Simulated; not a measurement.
System: SeO2, net charge 0, triplet state. 
Coordinates optimised at B3LYP-D3(BJ)/def2-TZVP:
```xyz
3

O     -1.2548     0.7275    -0.0001
Se     0.0274    -0.3827    -0.0002
O      1.1383     0.8989     0.0009
```
Charge 0, spin multiplicity 3.

Parts of the frozen-core correlation energy in 6-31G (hartree). Frozen orbitals: 16; correlated occupied orbitals by spin: 10 and 8; virtual: 21 and 23.

In this basis the UHF reference is a stable minimum and only slightly spin-contaminated. The triplet is an excited state; the ground state of SeO2 is a singlet. 

| term | value |
|---|---|
| reference (HF) | -2549.01556 |
| MP2 opposite-spin | -0.17674 |
| MP2 same-spin | … |
| CCSD correlation | … |
| (T) | … |
| T1 diagnostic | 0.043 |
| largest doubles amplitude | 0.076 |
| <S^2> of the reference | 2.018 |

### Question
Fill in the missing entries.

### Answer

- MP2 same-spin, value: -0.06456
- CCSD correlation, value: -0.26925
- (T), value: -0.00663
